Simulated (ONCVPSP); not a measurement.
**Building the ONCV potential for platinum (Pt) (LDA (Perdew-Zunger), scalar-relativistic).**

Input for ONCVPSP 4.0.1:

```
# ATOM AND REFERENCE CONFIGURATION
# atsym  z   nc   nv     iexc    psfile
  Pt 78.00   10    4        3      upf
#
#   n    l    f
    1    0    2.00
    2    0    2.00
    2    1    6.00
    3    0    2.00
    3    1    6.00
    3    2   10.00
    4    0    2.00
    4    1    6.00
    4    2   10.00
    4    3   14.00
    5    0    2.00
    5    1    6.00
    5    2    9.00
    6    0    1.00
#
# PSEUDOPOTENTIAL AND OPTIMIZATION
# lmax
    2
#
#   l,   rc,      ep,       ncon, nbas, qcut
    0    1.45    0.00    5    9    6.90
    1    1.50    0.00    4    8    7.90
    2    2.10    0.00    4    9    8.80
#
# LOCAL POTENTIAL
# lloc, lpopt,  rc(5),   dvloc0
    4    3    1.15    1.00
#
# VANDERBILT-KLEINMAN-BYLANDER PROJECTORs
# l, nproj, debl
    0    2    1.30
    1    3    0.70
    2    2    1.00
#
# MODEL CORE CHARGE
# icmod, fcfact, rcfact
    2    0.70    0.60
#
# LOG DERIVATIVE ANALYSIS
# epsh1, epsh2, depsh
   -5.00    5.00    0.04
#
# OUTPUT GRID
# rlmax, drl
    6.00    0.01
#
# TEST CONFIGURATIONS
# ncnf
    4
# nvcnf
#   n    l    f
    4
    5    0    2.00
    5    1    6.00
    5    2    9.00
    6    0    0.00
#
    4
    5    0    2.00
    5    1    6.00
    5    2    8.00
    6    0    0.00
#
    4
    5    0    2.00
    5    1    6.00
    5    2    7.00
    6    0    0.00
#
    4
    5    0    2.00
    5    1    6.00
    5    2    9.50
    6    0    0.50
#
```

Command:

```bash
oncvpsp.x < Pt.dat > Pt.out
```

Output (shortened: citation, most of the input echo, consistency checks and plot data are left out):

```
ONCVPSP  (Optimized Norm-Conservinng Vanderbilt PSeudopotential)
scalar-relativistic version 4.0.1

#   n    l    f        energy (Ha)
    1    0    2.00    -2.8802531E+03
    2    0    2.00    -5.0603090E+02
    2    1    6.00    -4.3867907E+02
    3    0    2.00    -1.1885038E+02
    3    1    6.00    -9.9241691E+01
    3    2   10.00    -7.7953630E+01
    4    0    2.00    -2.5515374E+01
    4    1    6.00    -1.9083372E+01
    4    2   10.00    -1.1274340E+01
    4    3   14.00    -2.5913376E+00
    5    0    2.00    -3.7559368E+00
    5    1    6.00    -2.0685032E+00
    5    2    9.00    -2.3435647E-01
    6    0    1.00    -2.1937338E-01

Reference configufation results
  iterations    27
  all-electron total energy (Ha)   -1.84032445D+04

Begin loop to  construct optimized pseudo wave functions
and semi-local pseudopoentials for all angular momenta

Calculating optimized projector #   1

 for l=   0

    Fraction of norm inside rc  0.934959
    Optimizing pswf for qcut=   6.89 a_B^-1,  ecut=  23.75 Ha
    Residual kinetic energy error=  1.91D-03 Ha

    Energy error per electron        Cutoff
         Ha          eV             Ha
         0.01000     0.27211       19.32
         0.00100     0.02721       35.80
         0.00010     0.00272      101.75
         0.00001     0.00027      116.22

Calculating optimized projector #   2

 for l=   0

    Fraction of norm inside rc  0.049764
    Optimizing pswf for qcut=   6.89 a_B^-1,  ecut=  23.75 Ha
    Residual kinetic energy error=  6.17D-04 Ha

    Energy error per electron        Cutoff
         Ha          eV             Ha
         0.01000     0.27211       15.81
         0.00100     0.02721       22.59
         0.00010     0.00272       43.79
         0.00001     0.00027      110.34

WARNING wellstate: negative energy specified for n= 6 l=  1
WARNING scattering state with energy  0.25000000
WARNING will be used for the first projector

   Wellstate for l =  1  n =  6
     eigenvalue =   0.2500
     asymptotic potential =   0.7500
     half-point radius =  3.5219

   Wellstate for l =  1  n =  7
     eigenvalue =   0.9500
     asymptotic potential =   1.4500
     half-point radius =  4.6795

Calculating optimized projector #   1

 for l=   1

    Fraction of norm inside rc  0.858246
    Optimizing pswf for qcut=   7.89 a_B^-1,  ecut=  31.11 Ha
    Residual kinetic energy error=  4.55D-05 Ha

    Energy error per electron        Cutoff
         Ha          eV             Ha
         0.01000     0.27211       11.24
         0.00100     0.02721       23.37
         0.00010     0.00272       29.23
         0.00001     0.00027       80.03

Calculating optimized projector #   2

 for l=   1

    Fraction of norm inside rc  0.062577
    Optimizing pswf for qcut=   7.89 a_B^-1,  ecut=  31.11 Ha
    Residual kinetic energy error=  3.21D-05 Ha

    Energy error per electron        Cutoff
         Ha          eV             Ha
         0.01000     0.27211        9.38
         0.00100     0.02721       20.94
         0.00010     0.00272       28.30
         0.00001     0.00027       43.98

Calculating optimized projector #   3

 for l=   1

    Fraction of norm inside rc  0.042555
    Optimizing pswf for qcut=   7.89 a_B^-1,  ecut=  31.11 Ha
    Residual kinetic energy error=  3.44D-05 Ha

    Energy error per electron        Cutoff
         Ha          eV             Ha
         0.01000     0.27211        9.30
         0.00100     0.02721       20.81
         0.00010     0.00272       28.51
         0.00001     0.00027       41.63

   Wellstate for l =  2  n =  6
     eigenvalue =   0.7656
     asymptotic potential =   1.2656
     half-point radius =  3.7990

Calculating optimized projector #   1

 for l=   2

    Fraction of norm inside rc  0.760490
    Optimizing pswf for qcut=   8.79 a_B^-1,  ecut=  38.66 Ha
    Residual kinetic energy error=  1.70D-09 Ha

    Energy error per electron        Cutoff
         Ha          eV             Ha
         0.01000     0.27211       15.40
         0.00100     0.02721       20.31
         0.00010     0.00272       24.67
         0.00001     0.00027       28.40

Calculating optimized projector #   2

 for l=   2

    Fraction of norm inside rc  0.161261
    Optimizing pswf for qcut=   8.79 a_B^-1,  ecut=  38.66 Ha
    Residual kinetic energy error=  8.79D-10 Ha

    Energy error per electron        Cutoff
         Ha          eV             Ha
         0.01000     0.27211       14.29
         0.00100     0.02721       19.36
         0.00010     0.00272       23.90
         0.00001     0.00027       27.82

Construct Vanderbilt / Kleinmman-Bylander projectors

B matrix Hermiticity error, ll=   0
   1   2    5.9106E-04

  Orthonormal projector coefficients  1.3110E+01  2.5040E+00

B matrix Hermiticity error, ll=   1
   1   2    3.7684E-04
   1   3   -4.1248E-04
   2   3    3.7011E-05

  Orthonormal projector coefficients  6.7681E+01  7.1722E+00  1.5168E+00

B matrix Hermiticity error, ll=   2
   1   2    1.2700E-04

  Orthonormal projector coefficients  3.3716E+00  5.4660E-01

Model core correction analysis
  based on d2Exc/dn_idn_j

d2excae - all-electron derivatives

   -2.645090D-02   -2.320439D-02   -1.182026D-02   -1.718155D-03
   -2.320421D-02   -2.276112D-02   -1.438654D-02   -2.654030D-03
   -1.181983D-02   -1.438630D-02   -1.582319D-02   -1.020448D-02
   -1.718099D-03   -2.654128D-03   -1.020319D-02   -2.301129D-02

d2excps - pseudofunction derivatives with no core correction

   -4.459626D-02   -3.497919D-02   -1.572494D-02   -3.106010D-03
   -3.498007D-02   -3.091722D-02   -1.738414D-02   -3.501624D-03
   -1.572555D-02   -1.738474D-02   -1.717333D-02   -1.045466D-02
   -3.106232D-03   -3.501609D-03   -1.045269D-02   -2.314543D-02

rms 2nd derivative error    6.749194E-03

amplitude prefactor, scale prefactor
   16.1961    1.1138

d2excps - pseudofunction derivatives with core correction

   -2.551550D-02   -2.307778D-02   -1.240144D-02   -1.686992D-03
   -2.307779D-02   -2.290253D-02   -1.494086D-02   -2.682404D-03
   -1.240168D-02   -1.494131D-02   -1.632552D-02   -1.025550D-02
   -1.686990D-03   -2.682348D-03   -1.025353D-02   -2.302990D-02

rms 2nd derivative error    3.936984E-04

Pseudoatom total energy -121.313137

Diagnostic tests using Vanderbilt-Kleinman-Bylander pseudopotentials
  1 or more projectors used as specified by nproj input data

   l    rcore       rmatch      e in        delta e   norm test  slope test

   0   1.4585175   1.5028013  -3.7559368   0.0000055   1.0002650   1.0002564
   0   1.4585175   1.5028013  -0.2193734   0.0000083   1.0000675   1.0000540

   1   1.5028013   1.5484296  -2.0685032  -0.0000039   1.0002116   1.0002251
   1   1.5028013   1.5484296   0.2500000   0.0000261   1.0004698   1.0004698
   1   1.5028013   1.5484296   0.9500000   0.0000456   1.0004850   1.0004850

   2   2.1008182   2.1646036  -0.2343565   0.0000010   1.0000923   1.0001042
   2   2.1008182   2.1646036   0.7656435   0.0000103   1.0002467   1.0002467

 Testing for bound ghosts
   n   l    E NL Schr. Eq   E Basis Diag.   E Cutoff

   1   0       -3.755931       -3.755930    164.89
   2   0       -0.219365       -0.134128    164.89

   2   1       -2.068507       -2.068495    175.46

   3   2       -0.234355       -0.233733    100.51

 Testing for highly-localized positive-energy ghosts
       l    <radius>/rc     E Basis Diag.   E Cutoff

       0        0.754873       10.991541    164.89  WARNING - GHOST(+)

       1        0.568947      166.616833    175.46  WARNING - GHOST(+)

Test configuration 0

   n   l     f        eae           eps        diff
   1   0  2.0000-2880.25309382
   2   0  2.0000 -506.03089912
   2   1  6.0000 -438.67907073
   3   0  2.0000 -118.85038257
   3   1  6.0000  -99.24169132
   3   2 10.0000  -77.95363010
   4   0  2.0000  -25.51537439
   4   1  6.0000  -19.08337182
   4   2 10.0000  -11.27434043
   4   3 14.0000   -2.59133756
   5   0  2.0000   -3.75593678   -3.75593125    5.53D-06
   5   1  6.0000   -2.06850318   -2.06850704   -3.86D-06
   5   2  9.0000   -0.23435647   -0.23435542    1.04D-06
   6   0  1.0000   -0.21937338   -0.21936508    8.30D-06

    Total energies and differences
      AE_ref= -1.84032445D+04  AE_tst= -1.84032445D+04  dif=  0.00D+00
      PS_ref= -1.21313137D+02  PS_tst= -1.21313137D+02  dif= -8.53D-14
      PSP excitation error=  8.53D-14

Test configuration 1

   n   l     f        eae           eps        diff
   1   0  2.0000-2880.55820937
   2   0  2.0000 -506.33322968
   2   1  6.0000 -438.98147542
   3   0  2.0000 -119.15345520
   3   1  6.0000  -99.54476581
   3   2 10.0000  -78.25642896
   4   0  2.0000  -25.81885776
   4   1  6.0000  -19.38685566
   4   2 10.0000  -11.57775181
   4   3 14.0000   -2.89485369
   5   0  2.0000   -4.06080406   -4.06168634   -8.82D-04
   5   1  6.0000   -2.37491081   -2.37523549   -3.25D-04
   5   2  9.0000   -0.53632348   -0.53628313    4.04D-05

    Total energies and differences
      AE_ref= -1.84032445D+04  AE_tst= -1.84028937D+04  dif=  3.51D-01
      PS_ref= -1.21313137D+02  PS_tst= -1.20962218D+02  dif=  3.51D-01
      PSP excitation error= -1.62D-04

Test configuration 2

   n   l     f        eae           eps        diff
   1   0  2.0000-2881.03042101
   2   0  2.0000 -506.80677486
   2   1  6.0000 -439.45497777
   3   0  2.0000 -119.62588279
   3   1  6.0000 -100.01718939
   3   2 10.0000  -78.72910717
   4   0  2.0000  -26.29081306
   4   1  6.0000  -19.85878592
   4   2 10.0000  -12.04967665
   4   3 14.0000   -3.36634299
   5   0  2.0000   -4.52758466   -4.52848677   -9.02D-04
   5   1  6.0000   -2.83544022   -2.83588355   -4.43D-04
   5   2  8.0000   -0.96184541   -0.96184404    1.36D-06

    Total energies and differences
      AE_ref= -1.84032445D+04  AE_tst= -1.84021492D+04  dif=  1.10D+00
      PS_ref= -1.21313137D+02  PS_tst= -1.20217639D+02  dif=  1.10D+00
      PSP excitation error= -2.35D-04

Test configuration 3

   n   l     f        eae           eps        diff
   1   0  2.0000-2881.56655709
   2   0  2.0000 -507.34469505
   2   1  6.0000 -439.99288513
   3   0  2.0000 -120.16119235
   3   1  6.0000 -100.55249498
   3   2 10.0000  -79.26492150
   4   0  2.0000  -26.82470862
   4   1  6.0000  -20.39256700
   4   2 10.0000  -12.58335714
   4   3 14.0000   -3.89909062
   5   0  2.0000   -5.05114427   -5.05243110   -1.29D-03
   5   1  6.0000   -3.34954679   -3.35041962   -8.73D-04
   5   2  7.0000   -1.43543888   -1.43557885   -1.40D-04

    Total energies and differences
      AE_ref= -1.84032445D+04  AE_tst= -1.84009545D+04  dif=  2.29D+00
      PS_ref= -1.21313137D+02  PS_tst= -1.19022543D+02  dif=  2.29D+00
      PSP excitation error= -5.50D-04

Test configuration 4

   n   l     f        eae           eps        diff
   1   0  2.0000-2880.20775811
   2   0  2.0000 -505.98370177
   2   1  6.0000 -438.63193746
   3   0  2.0000 -118.80360691
   3   1  6.0000  -99.19491822
   3   2 10.0000  -77.90668165
   4   0  2.0000  -25.46874170
   4   1  6.0000  -19.03672488
   4   2 10.0000  -11.22763210
   4   3 14.0000   -2.54472188
   5   0  2.0000   -3.71068877   -3.71121917   -5.30D-04
   5   1  6.0000   -2.02565989   -2.02584928   -1.89D-04
   5   2  9.5000   -0.20285579   -0.20282802    2.78D-05
   6   0  0.5000   -0.20521942   -0.20526515   -4.57D-05

    Total energies and differences
      AE_ref= -1.84032445D+04  AE_tst= -1.84032477D+04  dif= -3.16D-03
      PS_ref= -1.21313137D+02  PS_tst= -1.21316211D+02  dif= -3.07D-03
      PSP excitation error= -8.43D-05
```

The run took about 8.5 s on one core of a shared server CPU.
